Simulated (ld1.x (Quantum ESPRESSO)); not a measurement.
Scattering properties, RRKJ potential for I (Z = 53)

```json
{
  "Element": "I (Z = 53)",
  "Generator": "ld1.x (Quantum ESPRESSO) 7.5",
  "Type": "norm-conserving RRKJ (Kleinman–Bylander form)",
  "Functional": "revPBE",
  "Relativity": "fully relativistic",
  "Frozen core": "[Kr]",
  "Valence charge": "17",
  "Reference configuration": "4d10 5s2 5p5",
  "Partial waves": "5s (bound): rc 1.65 bohr; 5p (bound): rc 1.55 bohr; 4d (bound): rc 1.05 bohr",
  "Local potential": "all-electron potential smoothed inside 1.30 bohr (lloc = -1)",
  "Core correction": "none",
  "rho0": "0.02"
}
```

Open shells are filled in proportion to 2j + 1 (rel_dist='average').

The phase is arctan(r·u′/u) with u = r·R(r), unwrapped; energies in Ry, scanned from -6 to 5 Ry. A pole is an energy at which the radial function vanishes at the test radius. The pseudo phase is shifted by a multiple of π to meet the all-electron one at the reference energy, and phase errors are pseudo minus all-electron; the curves can meet again beyond the range given. Levels narrower than the energy grid can be missing from the lists of poles.

| channel | radius (bohr) | reference energy (Ry) | poles, all-electron | poles, pseudo | unbroken range about the reference energy with phases within 0.05 rad | phase error 1 Ry above the reference energy (rad) |
| --- | --- | --- | --- | --- | --- | --- |
| s | 1.80 | -1.27 | 4.02 | 3.42 | below 4.8 | -0.005 |
| p1/2 | 1.80 | -0.57 | none | -1.28 | -1.1 to 0.3 | +0.053 |
| p3/2 | 1.80 | -0.50 | none | -1.61 | -1.2 to 0.4 | +0.057 |
| d3/2 | 1.80 | -3.76 | -3.40 | -3.40 | below 2.7 | +0.000 |
| d5/2 | 1.80 | -3.64 | -3.26 | -3.25 | below 2.9 | +0.000 |

Note: ghost states, extra bound levels that the all-electron valence spectrum of the same l lacks: s at -162.7 eV, p3/2 at -22.5 eV, p1/2 at -17.7 eV. A true bound ghost makes a file unfit for plane-wave use.

Phases in the d5/2 channel:

```csv
E (Ry),all-electron,pseudo
-6.00,1.292,1.292
-5.48,1.258,1.258
-4.96,1.198,1.199
-4.44,1.042,1.042
-3.92,-0.178,-0.178
-3.40,-1.501,-1.501
-2.88,-1.670,-1.669
-2.36,-1.739,-1.738
-1.84,-1.784,-1.784
-1.32,-1.823,-1.822
-0.80,-1.861,-1.860
-0.28,-1.904,-1.902
0.24,-1.955,-1.952
0.76,-2.021,-2.016
1.28,-2.112,-2.104
1.80,-2.246,-2.232
2.32,-2.460,-2.434
2.84,-2.810,-2.763
3.36,-3.304,-3.238
3.88,-3.768,-3.710
4.40,-4.075,-4.035
4.92,-4.262,-4.234
```

Time and hardware: the run behind this took 3.1 s (wall time) on one thread (processor not recorded).
